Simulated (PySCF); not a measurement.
Isomers of C2H10FNSi2. Method used: TDDFT CAM-B3LYP/def2-SVPD, vertical, gas phase, core orbitals frozen in the response (PySCF). Geometries: GFN2-xTB; one conformer of each isolated species. Triplets are in the Tamm–Dancoff approximation.

**Question.** Rank by computed lowest singlet excitation energy, lowest first.
A. `C[C@H](F)[SiH2][SiH2]N`
B. `CN[C@@H]([SiH2]F)[SiH3]`
C. `N[SiH2][C@@H](F)C[SiH3]`
D. `C[SiH2]C[Si@H](N)F`
E. `CCN([SiH3])[SiH2]F`
F. `C[Si@H]([SiH2]F)NC`

**Answer.** F (5.27 eV), B (5.57 eV), A (5.81 eV), E (6.13 eV), C (6.46 eV), D (6.82 eV).

| SMILES | S1 (eV) | gap (eV) | T1 (eV) | α (au) | LUMO (eV) | f (S1) | S1 mainly |
| --- | --- | --- | --- | --- | --- | --- | --- |
| CN[Si@H](C)[SiH2]F | 5.27 | 8.52 | 4.97 | 86.1 | 0.30 | 0.001 | H→L (92%) |
| CN[C@H]([SiH3])[SiH2]F | 5.57 | 8.57 | 5.38 | 85.8 | 0.79 | 0.003 | H→L (93%) |
| C[C@H](F)[SiH2][SiH2]N | 5.81 | 9.20 | 5.45 | 89.0 | 0.42 | 0.005 | H→L (92%) |
| CCN([SiH3])[SiH2]F | 6.13 | 9.46 | 5.96 | 81.3 | 0.96 | 0.008 | H→L (92%) |
| N[SiH2][C@@H](F)C[SiH3] | 6.46 | 9.90 | 6.08 | 87.3 | 0.98 | 0.021 | H→L (84%) |
| C[SiH2]C[Si@H](N)F | 6.82 | 10.18 | 6.43 | 83.5 | 1.04 | 0.031 | H→L (77%) |

H and L stand for HOMO and LUMO.

- `CN[Si@H](C)[SiH2]F`: Löwdin shares by element: HOMO nitrogen 53%, silicon 11% or more, carbon 10% or more, hydrogen 7% or more (atoms not listed hold the other 18%); LUMO silicon 48%, hydrogen 16% or more (atoms not listed hold the other 35%).
- `CN[C@H]([SiH3])[SiH2]F`: Löwdin shares by element: HOMO nitrogen 51%, carbon 22%, silicon 7% or more (atoms not listed hold the other 20%); LUMO silicon 47%, hydrogen 20% or more (atoms not listed hold the other 32%).
- `C[C@H](F)[SiH2][SiH2]N`: Löwdin shares by element: HOMO nitrogen 49%, silicon 22%, hydrogen 10% or more (atoms not listed hold the other 18%); LUMO silicon 45%, nitrogen 9%, hydrogen 8% or more (atoms not listed hold the other 39%).
- `CCN([SiH3])[SiH2]F`: Löwdin shares by element: HOMO nitrogen 52%, silicon 16%, carbon 8% or more (atoms not listed hold the other 24%); LUMO silicon 39%, hydrogen 20% or more (atoms not listed hold the other 40%).
- `N[SiH2][C@@H](F)C[SiH3]`: Löwdin shares by element: HOMO nitrogen 49%, silicon 14% or more, hydrogen 9% or more, carbon 8% or more (atoms not listed hold the other 21%); LUMO silicon 32% or more, hydrogen 22% or more, nitrogen 12% (atoms not listed hold the other 34%).
- `C[SiH2]C[Si@H](N)F`: Löwdin shares by element: HOMO nitrogen 55%, silicon 14% or more, hydrogen 9% or more, carbon 6% or more (atoms not listed hold the other 16%); LUMO silicon 38%, hydrogen 23% or more (atoms not listed hold the other 39%).

Without π bonds the low states are Rydberg-like; a valence basis with one diffuse set may place them up to an eV too high.

Timing: 6 timed runs behind this (TDDFT CAM-B3LYP/def2-SVPD; inputs of 16 atoms) took 40 to 75 s of wall time each (median 58 s), on one thread of Arm Neoverse N1 or Arm Neoverse V1. The hosts were shared with other jobs, which can slow a run.
